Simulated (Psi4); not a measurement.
indium atom (In), doublet (all electrons, no relativity).

Psi4 was given this input:
```
memory 2 GB

molecule {
0 2
  In    0.00000000    0.00000000    0.00000000
}

set basis 3-21g
set reference uks
set scf_type pk

energy('b3lyp')
print_variables()
```

Problem. Predict the <S^2> from B3LYP/3-21G (Psi4).

Solution. 0.750

Problem. Estimate the total energy that B3LYP/3-21G returns for this input.

Solution. -5717.577823 Ha

Problem. Predict the number of basis functions from B3LYP/3-21G.

Solution. 33

Problem. Predict the dipole moment from B3LYP/3-21G.

Solution. 0.00 D

These values belong to the state on which the SCF converged, which isn't shown to be the lowest.
